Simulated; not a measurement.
The gradient vanishes at this geometry of C2HS (charge +1) (point group C1).

```xyz
4

C      0.6051     0.0952     0.2791
C      1.8224    -0.1866    -0.1703
S     -0.8645     0.6444    -0.0441
H     -1.5629    -0.5530    -0.0647
```
Charge +1, spin multiplicity 1.

Task: Is this stationary point a minimum or a saddle point for PBE-D3(BJ)/def2-TZVP, restricted? Give the evidence from the Hessian.

Result: Minimum. Modes (cm⁻¹): 203, 308, 855, 940, 1625, 2391. The finite-difference Hessian keeps the D3 coordination weights fixed. Another start of this set ends 49.9 kcal/mol lower at this level (bonds 1 C–C, 1 C–H, 1 C–S; C∞v).
